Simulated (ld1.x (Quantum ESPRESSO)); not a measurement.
**fermium ultrasoft: all-electron and pseudo phase curves**

- Element: fermium
- Generator: ld1.x (Quantum ESPRESSO) 7.5
- Type: ultrasoft
- Functional: LDA (PZ)
- Relativity: scalar-relativistic
- Frozen core: [Xe] 4f14 5d10
- Valence charge: 22
- Reference configuration: 5f12 6s2 6p6 6d0 7s2 7p0
- Partial waves: 6s (bound): rcut 1.60, rcutus 1.85 bohr; 7s (bound): rcut 1.60, rcutus 1.85 bohr; 6p (bound): rcut 2.45, rcutus 2.75 bohr; 7p (bound, empty): rcut 2.45, rcutus 2.75 bohr; 6d (bound, empty): rcut 3.60, rcutus 4.65 bohr; 6d channel at 2.5 Ry: rcut 3.60, rcutus 4.65 bohr; 5f (bound): rcut 1.25, rcutus 1.35 bohr; 5f channel at 3.2 Ry: rcut 1.25, rcutus 1.35 bohr
- Local potential: all-electron potential smoothed inside 1.30 bohr (lloc = -1)
- Core correction: none
- Augmentation charge: PSQ, radius 1.10 bohr

The phase is arctan(r·u′/u) with u = r·R(r), unwrapped; energies in Ry, scanned from -6 to 5 Ry. A pole is an energy at which the radial function vanishes at the test radius. The pseudo phase is shifted by a multiple of π to meet the all-electron one at the reference energy, and phase errors are pseudo minus all-electron; the curves can meet again beyond the range given. Levels narrower than the energy grid can be missing from the lists of poles.

**Question.** For each channel, where are the poles, and over which energies does the pseudopotential scatter like the atom?

**Answer.**

| channel | radius (bohr) | reference energy (Ry) | poles, all-electron | poles, pseudo | unbroken range about the reference energy with phases within 0.05 rad | phase error 1 Ry above the reference energy (rad) |
| --- | --- | --- | --- | --- | --- | --- |
| s | 5.02 | -0.31 | -0.10, 1.95 | -0.10, 1.95 | below 3.3 | -0.002 |
| p | 5.02 | -0.07 | -1.85, 0.53, 2.88 | -1.85, 0.71, 4.21 | below 0.4 | +0.101 |
| d | 5.02 | -0.05 | 0.09, 1.62, 4.29 | 0.08, 1.07, 1.94, 4.75 | below 0.1 | -0.318 |
| f | 5.02 | -0.38 | -0.37, 1.27, 3.33 | -0.37, 1.27, 3.33 | the whole range | +0.000 |

The ghost test of this file was not conclusive. Its overlap operator is not positive definite in a basis up to 400 Ry (lowest eigenvalue s -0.07, p -0.55), so the file is unfit for use: the generalised eigenproblem breaks down once the basis is large enough, and its test numbers describe a broken file.

Phases in the f channel:

| E (Ry) | all-electron | pseudo |
| --- | --- | --- |
| -6.00 | 1.491 | 1.491 |
| -5.48 | 1.488 | 1.488 |
| -4.96 | 1.484 | 1.484 |
| -4.44 | 1.479 | 1.479 |
| -3.92 | 1.473 | 1.473 |
| -3.40 | 1.467 | 1.467 |
| -2.88 | 1.458 | 1.458 |
| -2.36 | 1.448 | 1.448 |
| -1.84 | 1.433 | 1.433 |
| -1.32 | 1.413 | 1.413 |
| -0.80 | 1.379 | 1.379 |
| -0.28 | -1.822 | -1.822 |
| 0.24 | -2.065 | -2.065 |
| 0.76 | -4.257 | -4.257 |
| 1.28 | -4.714 | -4.714 |
| 1.80 | -4.931 | -4.931 |
| 2.32 | -7.269 | -7.269 |
| 2.84 | -7.764 | -7.764 |
| 3.36 | -7.858 | -7.858 |
| 3.88 | -7.934 | -7.934 |
| 4.40 | -8.129 | -8.129 |
| 4.92 | -10.601 | -10.601 |

The calculation behind this took 4.2 s of wall time on one thread (processor not recorded).
